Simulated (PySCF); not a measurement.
Dy(CO3) at several levels of theory

Computed with PySCF 2.14.0 (density fitting, no spin-orbit coupling) at the geometry relaxed with PBE0:

```xyz
5
Dy(CO3) (singlet in the valence; each metal's 4f electrons, 10 of them, lie in its core potential, out of spins and levels)
Dy    0.0000    0.0000   -0.4316
O     1.1124    0.0000    1.4327
O    -1.1124    0.0000    1.4327
C     0.0000    0.0000    2.1949
O     0.0000    0.0000    3.3994
```

```json
{"level": "PBE0", "basis": "Dy lcecp-0-SVP with ECP56, O def2-SVP, C def2-SVP", "state": "singlet", "HOMO (eV)": "–", "gap (eV)": "–", "charge on Dy1 (e)": "0.96", "population of f-type functions on Dy1 (polarisation alone where 4f lies in the core)": "0.03", "dipole about the centre of mass (D)": "13.41", "largest force component (eV/Å)": "0.00"}
{"level": "BLYP", "basis": "the same", "state": "singlet", "HOMO (eV)": "–", "gap (eV)": "–", "charge on Dy1 (e)": "0.79", "population of f-type functions on Dy1 (polarisation alone where 4f lies in the core)": "0.03", "dipole about the centre of mass (D)": "12.02", "largest force component (eV/Å)": "1.48"}
{"level": "PBE0", "basis": "Dy lcecp-0-TZVP with ECP56, O def2-TZVP, C def2-TZVP", "state": "singlet", "HOMO (eV)": "–", "gap (eV)": "–", "charge on Dy1 (e)": "1.18", "population of f-type functions on Dy1 (polarisation alone where 4f lies in the core)": "0.04", "dipole about the centre of mass (D)": "14.00", "largest force component (eV/Å)": "0.55"}
```

In the lcecp rows the 4f levels are missing from HOMO and gap, and the state counts the valence alone.

Charges are Mulliken's, which hang on the basis. The relaxation used the grid (50, 194), these runs (75, 302) or, all-electron (x2c bases, spin-free X2C Hamiltonian), (99, 590).

(1) What does HF with Dy lcecp-0-SVP with ECP56, O def2-SVP, C def2-SVP give here?

An lcecp potential fixes the number of 4f electrons, so in runs with it no electron can move into or out of that shell; real Dy(II) is rare or takes another configuration.

## Answers

(1) state singlet, charge on Dy1 (e) 1.26, population of f-type functions on Dy1 (polarisation alone where 4f lies in the core) 0.03, dipole about the centre of mass (D) 15.64, largest force component (eV/Å) 1.74. Time: 2 s on 2 threads of AMD EPYC 7R43 64-Core Processor (Zen 3), on a shared host, from an already converged density.
